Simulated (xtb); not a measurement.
C2H4N, charge -1, singlet, geometry from GFN2-xTB; GFN2-xTB (xtb 6.7.1).

xtb was given this input:
```
$ xtb mol.xyz --gfn 2 --chrg -1 --etemp 3000 --json

# file mol.xyz
7

C     -0.16079522    -0.43123962     0.82496890
N     -0.04690199     0.84606507     0.03823031
C     -0.06119334    -0.43157791    -0.65959021
H      0.89857707     1.26186457     0.00389369
H     -0.96343833    -0.59326471    -1.26661453
H      0.87775281    -0.71036885     1.24431280
H      0.84735364    -0.70378134    -1.24147629
```

The log (banner, timings and long lists left out):

```
   ID    Z sym.   atoms
    1    6 C      1, 3
    2    7 N      2
    3    1 H      4-7

           -------------------------------------------------
          |                Calculation Setup                |
           -------------------------------------------------

           -------------------------------------------------
          |                 G F N 2 - x T B                 |
           -------------------------------------------------

          ...................................................
          :                      SETUP                      :
          :.................................................:
          :  # basis functions                  16          :
          :  # atomic orbitals                  16          :
          :  # shells                           10          :
          :  # electrons                        18          :
          :  max. iterations                   250          :
          :  Hamiltonian                  GFN2-xTB          :
          :  restarted?                      false          :
          :  GBSA solvation                  false          :
          :  PC potential                    false          :
          :  electronic temp.         3000.0000000     K    :
          :  accuracy                    1.0000000          :
          :  -> integral cutoff          0.2500000E+02      :
          :  -> integral neglect         0.1000000E-07      :
          :  -> SCF convergence          0.1000000E-05 Eh   :
          :  -> wf. convergence          0.1000000E-03 e    :
          :  Broyden damping             0.4000000          :
          :  net charge                         -1          :
          :  unpaired electrons                  0          :
          ...................................................

 iter      E             dE          RMSdq      gap      omega  full diag
   1     -9.3359778 -0.933598E+01  0.443E+00    7.42       0.0  T
   2     -9.3765240 -0.405462E-01  0.310E+00    6.64       1.0  T
   3     -9.3813873 -0.486328E-02  0.162E+00    6.91       1.0  T
   4     -9.3818308 -0.443479E-03  0.326E-01    6.90       1.0  T
   5     -9.3819147 -0.838700E-04  0.124E-01    6.92       1.0  T
   6     -9.3819240 -0.933038E-05  0.580E-02    6.93       1.0  T
   7     -9.3819249 -0.872567E-06  0.103E-02    6.94       3.7  T
   8     -9.3819249 -0.839891E-08  0.461E-03    6.93       8.2  T
   9     -9.3819249 -0.657310E-07  0.531E-04    6.94      71.2  T
  10     -9.3819249 -0.343242E-09  0.124E-04    6.94     305.8  T

   *** convergence criteria satisfied after 10 iterations ***

         :::::::::::::::::::::::::::::::::::::::::::::::::::::
         ::                     SUMMARY                     ::
         :::::::::::::::::::::::::::::::::::::::::::::::::::::
         :: total energy              -9.290611210734 Eh    ::
         :: gradient norm              0.000022308978 Eh/a0 ::
         :: HOMO-LUMO gap              6.935667382270 eV    ::
         ::.................................................::
         :: SCC energy                -9.381924783600 Eh    ::
         :: -> isotropic ES            0.151445504520 Eh    ::
         :: -> anisotropic ES         -0.002378184058 Eh    ::
         :: -> anisotropic XC          0.007799163071 Eh    ::
         :: -> dispersion             -0.003548791472 Eh    ::
         :: repulsion energy           0.091313572866 Eh    ::
         :: add. restraining           0.000000000000 Eh    ::
         :: total charge              -0.999999998801 e     ::
         :::::::::::::::::::::::::::::::::::::::::::::::::::::

           -------------------------------------------------
          |                Property Printout                |
           -------------------------------------------------

    * Orbital Energies and Occupations

         #    Occupation            Energy/Eh            Energy/eV
      -------------------------------------------------------------
         1        2.0000           -0.3826498             -10.4124
         2        2.0000           -0.3287251              -8.9451
         3        2.0000           -0.3048301              -8.2948
         4        2.0000           -0.2741785              -7.4608
         5        2.0000           -0.2345196              -6.3816
         6        2.0000           -0.1804245              -4.9096
         7        2.0000           -0.1624298              -4.4199
         8        2.0000           -0.1218735              -3.3163
         9        2.0000           -0.0532748              -1.4497 (HOMO)
        10        0.0000            0.2016062               5.4860 (LUMO)
        11                          0.2774700               7.5503
        12                          0.3301626               8.9842
        13                          0.3620412               9.8516
        14                          0.4525563              12.3147
        15                          0.4725617              12.8591
        16                          0.5556039              15.1188
      -------------------------------------------------------------
                  HL-Gap            0.2548811 Eh            6.9357 eV
             Fermi-level            0.0741676 Eh            2.0182 eV

     #   Z          covCN         q      C6AA      α(0)
     1   6 C        2.791    -0.270    35.370     9.742
     2   7 N        2.669    -0.381    29.838     8.113
     3   6 C        3.729     0.051    19.816     6.355
     4   1 H        0.859     0.017     2.804     2.623
     5   1 H        0.923    -0.095     5.391     3.631
     6   1 H        0.910    -0.192    10.231     5.003
     7   1 H        0.921    -0.130     6.745     4.062

 Mol. C6AA /au·bohr⁶  :        656.081114
 Mol. C8AA /au·bohr⁸  :      13328.610642
 Mol. α(0) /au        :         39.529288

Wiberg/Mayer (AO) data.
largest (>0.10) Wiberg bond orders for each atom

 ---------------------------------------------------------------------------
     #   Z sym  total        # sym  WBO       # sym  WBO       # sym  WBO
 ---------------------------------------------------------------------------
     1   6 C    2.868 --     3 C    0.975     6 H    0.945     2 N    0.905
     2   7 N    2.888 --     3 C    0.983     4 H    0.977     1 C    0.905
     3   6 C    3.877 --     2 N    0.983     1 C    0.975     5 H    0.967
                             7 H    0.950
     4   1 H    1.000 --     2 N    0.977
     5   1 H    0.991 --     3 C    0.967
     6   1 H    0.963 --     1 C    0.945
     7   1 H    0.983 --     3 C    0.950
 ---------------------------------------------------------------------------

Topologies differ in total number of bonds
Writing topology from bond orders to xtbtopo.mol

molecular dipole:
                 x           y           z       tot (Debye)
 q only:       -0.216       0.146      -0.430
   full:        0.722       0.194      -0.998       3.171
molecular quadrupole (traceless):
                xx          xy          yy          xz          yz          zz
 q only:        1.154       0.855       0.308      -0.805       0.443      -1.462
  q+dip:        2.867       0.947      -1.096       0.778       1.217      -1.771
   full:        2.321       1.082      -0.572       1.016       1.385      -1.749

           -------------------------------------------------
          | TOTAL ENERGY               -9.290611210734 Eh   |
          | GRADIENT NORM               0.000022308978 Eh/α |
          | HOMO-LUMO GAP               6.935667382270 eV   |
           -------------------------------------------------

normal termination of xtb
```
